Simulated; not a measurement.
The numbers below are computed, except where a source is named.
Exchange energies: the exact (Fock) value of the Kohn-Sham orbitals and density-functional approximations, as 100 (|E| - |E exact|)/|E exact|, negative where the magnitude is too small. Species: K [Ar] 4s1; Ag [Kr] 4d10 5s1; Sr [Kr] 5s2; Be+ [He] 2s1. Code: a radial shooting solver on a logarithmic mesh with Libxc functionals. Model: non-relativistic Kohn-Sham, exchange-only LDA, spin-polarised, spherical densities, point nucleus. Every spin shell is full or empty, so the densities are truly spherical. Functionals are evaluated on that one density, not self-consistently.

functional              K        Ag        Sr       Be+
exact (hartree)  -32.5582  -143.705  -101.752  -2.46753
LDA                 -7.47     -4.91     -5.41    -13.41
RPBE                -0.03     -0.17     -0.16     +0.45
PW86                +0.44     -0.10     +0.02     +0.57
AM05                -6.61     -4.56     -5.00    -10.43
SOGGA               -3.34     -2.27     -2.49     -5.74
B86b                +0.09     +0.06     +0.07     -0.29
APBE                +0.58     +0.39     +0.42     +0.39
TPSS                +0.18     -0.21     -0.13     +0.41
SCAN                +0.30     +0.22     +0.24     +0.01
r2SCAN              +0.01     -0.05     -0.04     -0.02
MS2                 +0.02     -0.52     -0.45     +0.52
Tao-Mo              -0.21     -0.74     -0.69     +0.56

Cost: 4 timed runs behind this needed 0.26 to 0.75 s of wall time each, on one thread (processor not recorded).
